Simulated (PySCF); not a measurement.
## Assignment exercise: C$_{6}$H$_{13}$FOSi

Molfile (atoms numbered from 1):
```
C6H13FOSi
     RDKit          3D

 22 22  0  0  0  0  0  0  0  0999 V2000
    3.0978    0.7571   -0.0283 C   0  0  0  0  0  0  0  0  0  0  0  0
    2.2247   -0.3077   -0.2875 O   0  0  0  0  0  0  0  0  0  0  0  0
    1.0583   -0.9238    0.6429 Si  0  0  2  0  0  4  0  0  0  0  0  0
    0.0437   -2.1778   -0.3578 C   0  0  0  0  0  0  0  0  0  0  0  0
   -1.2651   -1.4432   -0.0066 C   0  0  0  0  0  0  0  0  0  0  0  0
   -0.7038   -0.1480    0.6186 C   0  0  2  0  0  0  0  0  0  0  0  0
   -0.8493    1.0649   -0.2859 C   0  0  1  0  0  0  0  0  0  0  0  0
   -2.2506    1.6550   -0.3027 C   0  0  0  0  0  0  0  0  0  0  0  0
    0.0281    2.0562    0.1574 F   0  0  0  0  0  0  0  0  0  0  0  0
    2.5404    1.6834    0.1154 H   0  0  0  0  0  0  0  0  0  0  0  0
    3.6901    0.5567    0.8665 H   0  0  0  0  0  0  0  0  0  0  0  0
    3.7601    0.8577   -0.8881 H   0  0  0  0  0  0  0  0  0  0  0  0
    1.5156   -1.2676    1.9904 H   0  0  0  0  0  0  0  0  0  0  0  0
    0.0578   -3.2119   -0.0278 H   0  0  0  0  0  0  0  0  0  0  0  0
    0.2443   -2.1738   -1.4265 H   0  0  0  0  0  0  0  0  0  0  0  0
   -1.9027   -1.2649   -0.8717 H   0  0  0  0  0  0  0  0  0  0  0  0
   -1.8408   -2.0030    0.7280 H   0  0  0  0  0  0  0  0  0  0  0  0
   -1.1672    0.0868    1.5779 H   0  0  0  0  0  0  0  0  0  0  0  0
   -0.5132    0.8253   -1.3028 H   0  0  0  0  0  0  0  0  0  0  0  0
   -2.9601    0.9111   -0.6524 H   0  0  0  0  0  0  0  0  0  0  0  0
   -2.5297    1.9671    0.7013 H   0  0  0  0  0  0  0  0  0  0  0  0
   -2.2887    2.5199   -0.9611 H   0  0  0  0  0  0  0  0  0  0  0  0
  1  2  1  0
  2  3  1  0
  3  4  1  0
  4  5  1  0
  5  6  1  0
  6  7  1  0
  7  8  1  0
  7  9  1  0
  6  3  1  0
  1 10  1  0
  1 11  1  0
  1 12  1  0
  3 13  1  1
  4 14  1  0
  4 15  1  0
  5 16  1  0
  5 17  1  0
  6 18  1  1
  7 19  1  6
  8 20  1  0
  8 21  1  0
  8 22  1  0
M  END
```

How the numbers were obtained: shieldings: GIAO PBE0/pcSseg-1, geometry: GFN2-xTB, in PySCF 2.14 (gas phase, rapidly exchanging positions averaged, single conformer, non-relativistic Hamiltonian).

Shifts are taken against calculated references (same method and geometry level): TMS for 13C, 1H.

Question: Assign these signals to the numbered atoms. 13C{1H} NMR (computed): δ 95.2 (CH), 53.7 (CH3), 48.8 (CH), 22.9 (CH3), 18.8 (CH2), 18.5 (CH2).

Answer: 
| δ (ppm) | atoms | environment | reason |
| --- | --- | --- | --- |
| 95.2 | C7 | sp3 CH bonded to F | the inductive effect lowers its shielding |
| 53.7 | C1 | methyl carbon bonded to O | deshielded by the electronegative neighbour |
| 48.8 | C6 | sp3 CH bonded to Si | – |
| 22.9 | C8 | methyl carbon | saturated and bonded to C and H only |
| 18.8 | C4 | sp3 CH2 bonded to Si | – |
| 18.5 | C5 | sp3 CH2 in a ring | aliphatic region, no heteroatom directly attached |

C4 and C5 lie closer than the usual error of such a calculation, so a measured spectrum could show them in the other order.

Question: Assign these signals to the numbered atoms. 1H NMR (500 MHz, computed): δ 5.54 (m, 1H), 4.96 (m, 1H), 3.90 (s, 3H), 1.85 (m, 1H), 1.82 (m, 1H), 1.77 (m, 1H), 1.55 (m, 1H), 1.31 (m, 3H), 1.24 (m, 1H).

Answer: 
| δ (ppm) | atoms | environment | reason |
| --- | --- | --- | --- |
| 5.54 | H13 | hydrogen on a silicon bonded to 2 C, O, in a 4-membered ring | – |
| 4.96 | H19 | hydrogen on an sp3 CH bonded to F | its carbon carries F, hence the downfield position |
| 3.90 | H10/H11/H12 | hydrogen on a methyl carbon bonded to O | its carbon carries O, an electronegative neighbour |
| 1.85 | H17 | hydrogen on an sp3 CH2 in a ring | – |
| 1.82 | H18 | hydrogen on an sp3 CH bonded to Si | – |
| 1.77 | H15 | hydrogen on an sp3 CH2 bonded to Si | – |
| 1.55 | H14 | hydrogen on an sp3 CH2 bonded to Si | – |
| 1.31 | H20/H21/H22 | hydrogen on a methyl carbon | – |
| 1.24 | H16 | hydrogen on an sp3 CH2 in a ring | – |

H17 and H18; H18 and H15; H20/H21/H22 and H16 lie closer than the usual error of such a calculation, so a measured spectrum could show them in the other order.

Splittings by 19F in the carbon and heteronuclear signals aren't shown, as no couplings were computed. Shifts are as computed. Against solution values, carbons near 30 ppm lie about +3 ppm off and those near 130 ppm about +5 ppm. Of 1309 compounds with measured shifts, 239 miss one by over three times the rms of a fit or turn the order of signals round; such compounds aren't used in these exercises. Multiplicities follow the n + 1 count of equivalent neighbours, as no J values were calculated; m marks all less simple cases, F and P coupling included.

Cost: the PBE0/pcSseg-1 NMR shielding run behind this (22 atoms in its input) took 88 s on one thread of Arm Neoverse N1, with a peak memory of 1 GiB. The host was shared with other jobs, which can slow a run.
